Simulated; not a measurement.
Results of a calculation; reference values are marked as such.
Task: Coulomb parameter of the 6d shell of neutral lawrencium in the model configuration [Rn] 5f14 6d0.5 7s1.5 7p1, as a second difference U = [E(n + 0.25) + E(n - 0.25) - 2 E(n)] / (0.25)^2 with all orbitals relaxed. "Bare": the charge of the atom changes with n. "Screened": the 7s shell takes up the change at fixed total charge, which measures U(6d,6d) + U(7s,7s) - 2 U(6d,7s). Code: a radial shooting solver on a logarithmic mesh with Libxc functionals. Model: scalar-relativistic Kohn-Sham, LDA (Slater exchange, Perdew-Wang correlation), spin-unpolarised, spherical densities, finite nucleus; Fermi nuclear charge, rms radius 5.95 fm (estimated from 0.836 A^(1/3) + 0.57 fm). Estimate both.

Result: U(bare) = 6.092 eV, U(screened by 7s) = 0.144 eV, against the Slater integral F0(6d,6d) = 8.607 eV with frozen orbitals. The step up makes a negative ion, whose loosely bound charge lowers the bare value.

Cost: 5 timed runs behind this needed 0.2 to 0.23 s of wall time each (median 0.22 s), on one thread (processor not recorded).
